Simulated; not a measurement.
**Ligand exchange: C2H4O + C2H5FZn → CHFO + C3H8Zn**

Species: C2H4O `CC=O`, singlet; C2H5FZn `C[CH2][Zn][F]`, singlet; CHFO `O=CF`, singlet; C3H8Zn `C[CH2][Zn][CH3]`, singlet. The partners trade CH3 for F: C–CH3 and Zn–F bonds give way to C–F and Zn–CH3.

Shapes, held fixed at every level: PBE0-D4/def2-TZVP. Programs: an electronic-structure code. Electronic energies: no zero-point or thermal term.

Q: Estimate ΔE of this reaction.

A: wB97M-V/def2-TZVPP gives ΔE = +82.6 kJ/mol; the levels span +68.1 to +94.7. The median of the levels is +82.6. No measured value is set beside it here. Relativity is left out for Zn unless named. Core time is wall time times threads, on shared x86 and Arm servers, and rough.

```csv
level,kind,ΔE (kJ/mol),core time (sum over the molecules)
SPW92/def2-TZVPP,LDA,+68.1,14 s
PBE-D4/def2-TZVPP,GGA,+77.1,27 s
r2SCAN-D4/def2-TZVPP,meta-GGA,+82.2,59 s
BHLYP-D4/def2-TZVPP,global hybrid,+94.7,33 s
r2SCAN0-D4/def2-TZVPP,global hybrid,+84.4,48 s
wB97X-V/def2-TZVPP,range-separated hybrid,+86.8,82 s
wB97M-V/def2-TZVPP,range-separated hybrid,+82.6,1.9 min
```

Run times: 31 timed runs behind this (inputs of 4 to 12 atoms) needed 0.3 to 99 s of wall time each (median 2.7 s), on 2 to 4 threads of AMD EPYC 7R13 or Arm Neoverse V1. The hosts were shared, and the program was a development build.
